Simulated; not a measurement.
Program: an electronic-structure code.

The input (input.yaml):

```yaml
crystal:
  lattice:
    - [5.727565, 0.0, 0.0]
    - [0.0, 8.591347, 0.0]
    - [0.0, 0.0, 19.075]
  atoms:
    - { symbol: Al, position: [0.25, 0.1666667, 0.0524246] }
    - { symbol: Al, position: [0.75, 0.1666667, 0.0524246] }
    - { symbol: Al, position: [0.25, 0.5, 0.0524246] }
    - { symbol: Al, position: [0.75, 0.5, 0.0524246] }
    - { symbol: Al, position: [0.25, 0.8333333, 0.0524246] }
    - { symbol: Al, position: [0.75, 0.8333333, 0.0524246] }
    - { symbol: Al, position: [-0.00431814, 0.00267524, 0.15091502] }
    - { symbol: Al, position: [0.50438197, 0.00261977, 0.15091951] }
    - { symbol: Al, position: [-0.00243445, 0.33335952, 0.16683468] }
    - { symbol: Al, position: [0.50274644, 0.33334321, 0.16681514] }
    - { symbol: Al, position: [-0.00430321, 0.66399084, 0.15091888] }
    - { symbol: Al, position: [0.50437023, 0.66402337, 0.15092551] }
    - { symbol: Al, position: [0.25036344, 0.12917084, 0.26213328] }
    - { symbol: Al, position: [0.7502694, 0.09856818, 0.27148063] }
    - { symbol: Al, position: [0.25034385, 0.53748147, 0.26216702] }
    - { symbol: Al, position: [0.75031005, 0.56801669, 0.27148345] }
    - { symbol: Al, position: [0.47403578, 0.83331573, 0.26846589] }
    - { symbol: Al, position: [1.02661856, 0.83333341, 0.26844821] }
    - { symbol: Al, position: [0.02020042, 0.02358798, 0.38888969] }
    - { symbol: Al, position: [0.48038167, 0.02357147, 0.38890001] }
    - { symbol: Al, position: [-0.0054999, 0.33326537, 0.3408892] }
    - { symbol: Al, position: [0.50621508, 0.33329668, 0.34096606] }
    - { symbol: Al, position: [0.02021426, 0.64317026, 0.38888804] }
    - { symbol: Al, position: [0.48041973, 0.64315205, 0.38889434] }
    - { symbol: Co, position: [0.75027552, 0.83340059, 0.35539977] }
magnetization:
  spin_polarized: true
basis:
  ecutwfc: 420.0
kpoints:
  mp_grid: { grid: [3, 2, 1] }
hamiltonian:
  xc: pbe
  dispersion: d3bj
scf:
  occupations: { method: gaussian, width: 0.15 }
  lower_state_search: "off"
neb:
  images: 5
  f_tol: 0.05
  initial_path: idpp
  max_iterations: 61
  constraints: [{ sites: [0, 1, 2, 3, 4, 5] }]
  final_atoms:
    - { symbol: Al, position: [0.25, 0.1666667, 0.0524246] }
    - { symbol: Al, position: [0.75, 0.1666667, 0.0524246] }
    - { symbol: Al, position: [0.25, 0.5, 0.0524246] }
    - { symbol: Al, position: [0.75, 0.5, 0.0524246] }
    - { symbol: Al, position: [0.25, 0.8333333, 0.0524246] }
    - { symbol: Al, position: [0.75, 0.8333333, 0.0524246] }
    - { symbol: Al, position: [-0.00430321, -0.00267581, 0.15091888] }
    - { symbol: Al, position: [0.50437023, -0.00264328, 0.15092551] }
    - { symbol: Al, position: [-0.00431814, 0.33600859, 0.15091502] }
    - { symbol: Al, position: [0.50438197, 0.33595312, 0.15091951] }
    - { symbol: Al, position: [-0.00243445, 0.66669287, 0.16683468] }
    - { symbol: Al, position: [0.50274644, 0.66667656, 0.16681514] }
    - { symbol: Al, position: [0.47403578, 0.16664908, 0.26846589] }
    - { symbol: Al, position: [0.47403578, 0.16664908, 0.26846589] }
    - { symbol: Al, position: [0.25036344, 0.46250419, 0.26213328] }
    - { symbol: Al, position: [0.7502694, 0.43190153, 0.27148063] }
    - { symbol: Al, position: [0.25034385, 0.87081482, 0.26216702] }
    - { symbol: Al, position: [1.25034385, 0.87081482, 0.26216702] }
    - { symbol: Al, position: [0.02021426, -0.02349639, 0.38888804] }
    - { symbol: Al, position: [0.48041973, -0.0235146, 0.38889434] }
    - { symbol: Al, position: [0.02020042, 0.35692133, 0.38888969] }
    - { symbol: Al, position: [0.48038167, 0.35690482, 0.38890001] }
    - { symbol: Al, position: [-0.0054999, 0.66659872, 0.3408892] }
    - { symbol: Al, position: [0.50621508, 0.66663003, 0.34096606] }
    - { symbol: Co, position: [0.75027552, 1.16673394, 0.35539977] }
  order_check: true
```

Launched with:

```bash
$ dft run input.yaml --threads 4 --pin off --max-ram 10240MiB --backend cpu --events-out ev --progress --plain --runs-dir out
```

Q: What happens?

A: The input was rejected before any iteration.

```
Error: invalid value for `neb.final_atoms`: atoms 12 and 13 coincide, 0.00e0 Å apart — within crystal.symmetry.tolerance (1e-5 of a cell vector) on every axis, the bar that crystal.atoms meet: set the two apart
```
